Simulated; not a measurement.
Problem. Species: the mendelevium ion Md52+. Configuration: [Kr] 4d10 4f3. All-electron calculation, scalar-relativistic Kohn-Sham, r2SCAN, spin-polarised, spherical densities, finite nucleus; open shells are filled with parallel spins first (spin-orbit coupling, left out, can overturn this in heavy ions); meta-GGA in the generalised Kohn-Sham scheme; Fermi nuclear charge, rms radius 5.89 fm (estimated from 0.836 A^(1/3) + 0.57 fm). Program: a radial shooting solver on a logarithmic mesh with Libxc functionals. Some entries of the table are withheld. Estimate them.

| orbital | occ. | eigenvalue (Ry) | <r> (bohr) |
|---|---|---|---|
| 1s down | 1 | -10944.38 | 0.01181 |
| 1s up | 1 | -10944.38 | 0.01181 |
| 2s up | 1 | -2276.636 | 0.04949 |
| 2s down | 1 | -2276.627 | 0.04949 |
| 2p up | 3 | -1858.299 | 0.04750 |
| 2p down | 3 | -1858.285 | 0.04750 |
| 3s up | 1 | -727.8309 | 0.1274 |
| 3s down | 1 | -727.2407 | 0.1273 |
| 3p up | 3 | -613.2259 | 0.1335 |
| 3p down | 3 | -612.5741 | 0.1334 |
| 3d up | 5 | -528.8159 | 0.1220 |
| 3d down | 5 | -528.3090 | 0.1219 |
| 4s up | 1 | -314.1784 | (1) |
| 4s down | 1 | -313.3859 | (2) |
| 4p up | 3 | (3) | 0.2811 |
| 4p down | 3 | (4) | 0.2814 |
| 4d up | 5 | (5) | 0.2826 |
| 4d down | 5 | (6) | 0.2830 |
| 4f up | 3 | -210.8353 | 0.2608 |
| 4f down | 0 | -209.9119 | 0.2613 |

Solution. 
(1) 4s up <r> (bohr): 0.2624
(2) 4s down <r> (bohr): 0.2627
(3) 4p up eigenvalue (Ry): -274.0288
(4) 4p down eigenvalue (Ry): -273.3258
(5) 4d up eigenvalue (Ry): -240.6400
(6) 4d down eigenvalue (Ry): -239.9133

Run time: the run behind this needed 0.23 s on one thread (processor not recorded).
